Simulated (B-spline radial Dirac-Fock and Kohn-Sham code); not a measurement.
**X-ray scattering factor of Fr⁴⁵⁺**

System: the Fr⁴⁵⁺ ion in the configuration [Kr] 4d6.

Level of theory: Dirac-Fock orbitals of the configuration average with a finite nucleus; a radial atomic solver. f₀ is the Fourier transform of the spherical electron density, S the Waller-Hartree incoherent function, and s = sin θ/λ.

| s (Å⁻¹) | f₀ | S |
| --- | --- | --- |
| 0 | 42.000 | 0.000 |
| 0.05 | 41.957 | 0.037 |
| 0.1 | 41.830 | 0.146 |
| 0.15 | 41.619 | 0.326 |
| 0.2 | 41.326 | 0.574 |
| 0.25 | 40.955 | 0.887 |
| 0.3 | 40.509 | 1.259 |
| 0.35 | 39.993 | 1.685 |
| 0.4 | 39.410 | 2.160 |
| 0.45 | 38.768 | 2.677 |
| 0.5 | 38.071 | 3.229 |
| 0.6 | 36.539 | 4.415 |
| 0.7 | 34.867 | 5.671 |
| 0.8 | 33.106 | 6.956 |
| 0.9 | 31.308 | 8.237 |
| 1 | 29.518 | 9.493 |
| 1.1 | 27.774 | 10.710 |
| 1.2 | 26.109 | 11.882 |
| 1.4 | 23.098 | 14.084 |
| 1.6 | 20.579 | 16.104 |
| 1.8 | 18.539 | 17.953 |
| 2 | 16.903 | 19.629 |
| 2.5 | 13.919 | 23.098 |
| 3 | 11.603 | 25.749 |
| 3.5 | 9.563 | 27.893 |
| 4 | 7.874 | 29.702 |
| 5 | 5.757 | 32.566 |
| 6 | 4.776 | 34.670 |

f₀ starts at the number of electrons, 42, and has fallen to half at s ≈ 1.57 Å⁻¹. The sum of ⟨r²⟩ over the electrons is 2.316 bohr².

Values without a named source are computed, but for edge energies of neutral atoms, which are taken from tables.
